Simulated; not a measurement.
trans-Mn(MeOH)2(malonaldehydate)2 (C8H14MnO6) was relaxed with r2SCAN-D4 (def2-SVP) in these states: charge +1 quintet, neutral sextet. The geometries follow in no particular order.

A:

| atom | x (Å) | y (Å) | z (Å) |
| --- | --- | --- | --- |
| Mn1 | 0.001 | 0.036 | 0.046 |
| O2 | 1.038 | -0.995 | 1.687 |
| C3 | 2.462 | -1.076 | 1.832 |
| H4 | 0.604 | -1.703 | 2.186 |
| H5 | 2.747 | -1.003 | 2.893 |
| H6 | 2.881 | -0.222 | 1.285 |
| H7 | 2.854 | -2.012 | 1.402 |
| O8 | -1.044 | 1.101 | -1.570 |
| C9 | -2.429 | 0.940 | -1.907 |
| H10 | -0.563 | 1.525 | -2.296 |
| H11 | -2.888 | 1.915 | -2.133 |
| H12 | -2.917 | 0.506 | -1.026 |
| H13 | -2.553 | 0.260 | -2.766 |
| O14 | 1.035 | 1.614 | 0.446 |
| C15 | 0.720 | 2.547 | 1.255 |
| C16 | -0.445 | 2.623 | 2.025 |
| C17 | -1.427 | 1.629 | 1.972 |
| O18 | -1.400 | 0.575 | 1.256 |
| H19 | 1.462 | 3.363 | 1.336 |
| H20 | -0.592 | 3.481 | 2.682 |
| H21 | -2.328 | 1.742 | 2.601 |
| O22 | -1.016 | -1.565 | -0.336 |
| C23 | -0.727 | -2.474 | -1.181 |
| C24 | 0.407 | -2.518 | -1.999 |
| C25 | 1.389 | -1.523 | -1.948 |
| O26 | 1.382 | -0.490 | -1.203 |
| H27 | -1.463 | -3.296 | -1.252 |
| H28 | 0.535 | -3.358 | -2.684 |
| H29 | 2.275 | -1.621 | -2.603 |

B:

```csv
atom,x (Å),y (Å),z (Å)
Mn1,-0.0501,0.2230,-0.0805
O2,2.1545,0.6390,-0.1422
C3,2.8998,0.3017,-1.3090
H4,2.5407,0.2123,0.6366
H5,3.9023,0.7612,-1.2829
H6,2.3363,0.7019,-2.1614
H7,2.9919,-0.7908,-1.4320
O8,-2.0759,-0.7170,0.1680
C9,-2.7289,-0.6791,1.4336
H10,-2.0272,-1.6278,-0.1562
H11,-3.8006,-0.9200,1.3316
H12,-2.6188,0.3471,1.8068
H13,-2.2596,-1.3688,2.1553
O14,-0.1287,1.2402,-1.9155
C15,-0.5792,2.4032,-2.1110
C16,-1.1297,3.2796,-1.1582
C17,-1.2618,2.9807,0.2101
O18,-0.9211,1.9185,0.8009
H19,-0.5392,2.7814,-3.1582
H20,-1.4771,4.2568,-1.5034
H21,-1.7187,3.7761,0.8427
O22,0.5872,-0.6661,1.7753
C23,0.8804,-1.8744,1.9854
C24,0.9368,-2.9202,1.0430
C25,0.6596,-2.7729,-0.3308
O26,0.3020,-1.7252,-0.9343
H27,1.1333,-2.1529,3.0352
H28,1.2250,-3.9127,1.4001
H29,0.7670,-3.6950,-0.9490
```

Task: Judge from the bond lengths which geometry belongs to which state (an estimate).

Result: A is the charge +1 quintet (Mn1–O26 1.935 Å, Mn1–O22 1.935 Å, Mn1–O18 1.928 Å); B is the neutral sextet (Mn1–O26 2.156 Å, Mn1–O22 2.154 Å, Mn1–O18 2.100 Å).

The name describes the sextet; other states may take another shape.

Of two timed runs behind this (r2SCAN-D4/def2-SVP relaxation; inputs of 29 atoms), the shorter took 62 s of wall time and the longer 1.7 min, on one NVIDIA H100 GPU, with 2 threads of AMD EPYC 7R13. Launch command: `dft run in.yaml --threads 2 --pin off --events-out ev --progress --plain --max-ram 31744MiB --backend cuda --devices 0, --max-vram 18GiB`. The hosts and some GPUs were shared, so the times are rough. The program was a development build.
